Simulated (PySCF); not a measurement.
C3H10BrGeN.
Cartesian coordinates in Å at the GFN2-xTB level; atoms count from 1:
```
atom  x, y, z in Å
C1    -1.335    0.991   -0.623
N2    -0.867   -0.025    0.297
C3    -1.479   -1.311    0.051
Ge4    0.851    0.046    0.937
C5     2.366    0.119   -0.357
Br6    0.923    2.005    2.115
H7    -1.107    0.746   -1.669
H8    -0.877    1.950   -0.378
H9    -2.418    1.096   -0.527
H10   -2.560   -1.231    0.190
H11   -1.092   -2.040    0.763
H12   -1.291   -1.677   -0.967
H13    0.926   -1.073    1.964
H14    2.436   -0.810   -0.915
H15    2.212    0.938   -1.057
H16    3.304    0.286    0.165
```

PySCF, density fitting, gas phase, GFN2-xTB geometry. The standard run uses grid level 2 after a coarse-grid start, the def2-universal JK fitting basis (with tight functions added where the orbital basis needs them), an energy threshold of 1e-9 Eh and DIIS. The changed runs have no coarse-grid stage.

**Question.** Standard PBE0/pcSseg-1: E = -4825.008732 Eh, HOMO -6.341 eV, LUMO 0.423 eV, dipole 2.826 D, 12 cycles (coarse-grid cycles included). What changes at PBE0/pcSseg-1 with: grid level 1?

**Answer.** E = -4825.008750 Eh (-0.018 mEh), HOMO -6.341 eV (0.000), LUMO 0.423 eV (0.000), dipole 2.827 D (+0.001), 10 SCF cycles. The result matches the standard run within 0.02 mEh and 0.003 eV.

The cycles:
```
cycle   1  E = -4824.9111976337  dE = -1.488e+00  |g| = 1.161e+00  |ddm| = 3.635e+00
cycle   2  E = -4824.8618845146  dE =  4.931e-02  |g| = 1.102e+00  |ddm| = 1.219e+00
cycle   3  E = -4825.0000674760  dE = -1.382e-01  |g| = 2.293e-01  |ddm| = 8.511e-01
cycle   4  E = -4825.0076251606  dE = -7.558e-03  |g| = 7.589e-02  |ddm| = 2.027e-01
cycle   5  E = -4825.0086811141  dE = -1.056e-03  |g| = 1.906e-02  |ddm| = 7.445e-02
cycle   6  E = -4825.0087496122  dE = -6.850e-05  |g| = 2.231e-03  |ddm| = 1.721e-02
cycle   7  E = -4825.0087503071  dE = -6.950e-07  |g| = 7.811e-04  |ddm| = 3.245e-03
cycle   8  E = -4825.0087504704  dE = -1.633e-07  |g| = 1.568e-04  |ddm| = 1.205e-03
cycle   9  E = -4825.0087504758  dE = -5.440e-09  |g| = 4.126e-05  |ddm| = 1.828e-04
cycle  10  E = -4825.0087504763  dE = -4.584e-10  |g| = 1.218e-05  |ddm| = 5.615e-05
```

Cost: of two timed runs behind this (PBE0/pcSseg-1 NMR shielding; inputs of 16 atoms), the shorter needed 23 s of wall time and the longer 43 s, on one thread of Arm Neoverse V2. The hosts were shared, so the times are rough.
